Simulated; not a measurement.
All-electron atom: Nd3+ in [Xe] 4f3.

Calculated with a radial shooting solver on a logarithmic mesh with Libxc functionals: Dirac Kohn-Sham, Wu-Cohen GGA, spin-unpolarised, spherical densities, finite nucleus; open shells fill j = l - 1/2 first; Fermi nuclear charge, rms radius 4.9123 fm.

Energy parts (eV):
| part | energy |
|---|---|
| total | -261965.47 |
| kinetic | 282485.79 |
| electron-nucleus | -638380.74 |
| Hartree | 99950.40 |
| exchange-correlation | -6020.93 |

Orbitals (lengths in bohr, moments of r in powers of bohr; r(max) is where P^2 peaks; r(90%) holds 90 % of the orbital's charge):
1s1/2: occ. 2; eigenvalue (eV) -43382.58; <r> 0.02363; r(max) 0.01510; r(90%) 0.0427
2s1/2: occ. 2; eigenvalue (eV) -7039.446; <r> 0.1005; r(max) 0.08567; r(90%) 0.156
2p1/2: occ. 2; eigenvalue (eV) -6662.709; <r> 0.08422; r(max) 0.06508; r(90%) 0.139
2p3/2: occ. 4; eigenvalue (eV) -6142.634; <r> 0.09063; r(max) 0.07052; r(90%) 0.147
3s1/2: occ. 2; eigenvalue (eV) -1551.693; <r> 0.2660; r(max) 0.2440; r(90%) 0.391
3p1/2: occ. 2; eigenvalue (eV) -1390.565; <r> 0.2557; r(max) 0.2309; r(90%) 0.384
3p3/2: occ. 4; eigenvalue (eV) -1286.788; <r> 0.2681; r(max) 0.2426; r(90%) 0.402
3d3/2: occ. 4; eigenvalue (eV) -1005.594; <r> 0.2395; r(max) 0.1941; r(90%) 0.375
3d5/2: occ. 6; eigenvalue (eV) -983.1653; <r> 0.2434; r(max) 0.1974; r(90%) 0.380
4s1/2: occ. 2; eigenvalue (eV) -333.0021; <r> 0.6064; r(max) 0.5652; r(90%) 0.871
4p1/2: occ. 2; eigenvalue (eV) -272.1138; <r> 0.6225; r(max) 0.5725; r(90%) 0.906
4p3/2: occ. 4; eigenvalue (eV) -249.4530; <r> 0.6505; r(max) 0.5974; r(90%) 0.946
4d3/2: occ. 4; eigenvalue (eV) -149.1983; <r> 0.6978; r(max) 0.6128; r(90%) 1.05
4d5/2: occ. 6; eigenvalue (eV) -145.1739; <r> 0.7077; r(max) 0.6210; r(90%) 1.06
5s1/2: occ. 2; eigenvalue (eV) -67.3887; <r> 1.436; r(max) 1.304; r(90%) 2.06
5p1/2: occ. 2; eigenvalue (eV) -50.4137; <r> 1.592; r(max) 1.418; r(90%) 2.31
5p3/2: occ. 4; eigenvalue (eV) -47.0105; <r> 1.668; r(max) 1.485; r(90%) 2.41
4f5/2: occ. 3; eigenvalue (eV) -30.9874; <r> 0.9684; r(max) 0.6480; r(90%) 1.65
4f7/2: occ. 0; eigenvalue (eV) -30.5251; <r> 0.9780; r(max) 0.6526; r(90%) 1.67

The highest occupied level is 4f5/2 at -30.987 eV. For comparison, the ionisation energy in NIST's Atomic Spectra Database is 40.60 eV (semi-empirical). In exact Kohn-Sham theory the highest level is minus the ionisation energy, but local and semilocal functionals leave it too shallow, through self-interaction and a potential that decays too fast; potentials with the right tail come closer. The density falls to 0.001 e/bohr^3 at r = 3.38 bohr. Summed over all electrons, <r^2> = 37.28 bohr^2, which gives a Langevin (diamagnetic) susceptibility term of -29.5 x 10^-6 cm^3/mol. The electron density at the nucleus is 4.533e+05 e/bohr^3.

Beside tabulated values, note that spin-unpolarised runs miss the spin-polarisation part of the exchange energy of open shells.

The run behind this took 0.11 s of wall time on one thread (processor not recorded).
